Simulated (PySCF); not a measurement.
Compound: [Cu(CNMe)2]+, C4H6CuN2 (charge +1 and singlet state).
Bonds: Cu1–C2, Cu1–C8, C2–N3, N3–C4, C8–N9, N9–C10. Hydrogens: H5, H6, H7 on C4; H11, H12, H13 on C10.

Level of theory: PBE0-D3(BJ)/def2-SVP geometry optimisation, gas phase (PySCF).

Problem. List the bond lengths and angles at this level.

Solution. 
| bond | length (bohr) |
| --- | --- |
| Cu1–C2, Cu1–C8 | 3.569 |
| C2–N3, C8–N9 | 2.187 |
| N3–C4, N9–C10 | 2.666 |
| C4–H5 and 5 like bonds | 2.077 |

Bonds in one row agree within 0.02 bohr and their mean is given. A selection of angles:
| angle | degrees |
| --- | --- |
| C2–Cu1–C8 | 179.6 |
| Cu1–C2–N3 | 179.6 |
| C2–N3–C4 | 179.8 |
| N3–C4–H5 | 109.3 |
| H5–C4–H6 | 109.6 |

The 7 heavy atoms lie on one line within 0.05 Å. Cu1 (copper bonded to 2 C) is linear (angle 179.6°). The C–N distances run from 1.157 Å (C8–N9) to 1.411 Å (N3–C4), a spread of 0.254 Å.

Point group: near D3d, missed by 0.19 Å at most; the miss may be what the optimiser left on a soft mode (D3 holds within 0.08 Å). PBE0-D3(BJ)/def2-SVP frequencies: not computed here.

The PBE0-D3(BJ)/def2-SVP geometry optimisation behind this (13 atoms in its input) needed 68 s on one thread of Arm Neoverse V1, with a peak memory of 0.57 GiB. The host was shared with other jobs, which can slow a run.
